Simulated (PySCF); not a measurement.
Ligand series L-Cu-X. Gas-phase values, no solvent. One relaxed conformer stands for each flexible species; it need not be the lowest. Multiplicities are imposed; where one is given, others were not computed.

The numbers are results of TPSSh-D3(BJ)/def2-TZVP // TPSS-D3(BJ)/def2-SVP in PySCF, not measurements. All candidates: neutral, multiplicity 1. 

```json
{
  "HOMO": "-4.97 eV",
  "HOMO–LUMO gap": "3.55 eV",
  "LUMO": "-1.42 eV"
}
```

Q: Which member has these values?
(A) [Cu(C2H4)(OH)]
(B) [Cu(NH3)(F)]
(C) [Cu(H2O)(CH3)]
(D) [Cu(H2O)(OH)]

A: D, [Cu(H2O)(OH)]. The others give [Cu(NH3)(F)]: -5.43 eV, 4.37 eV, -1.06 eV; [Cu(C2H4)(OH)]: -6.05 eV, 4.04 eV, -2.01 eV; [Cu(H2O)(CH3)]: -4.97 eV, 3.86 eV, -1.12 eV
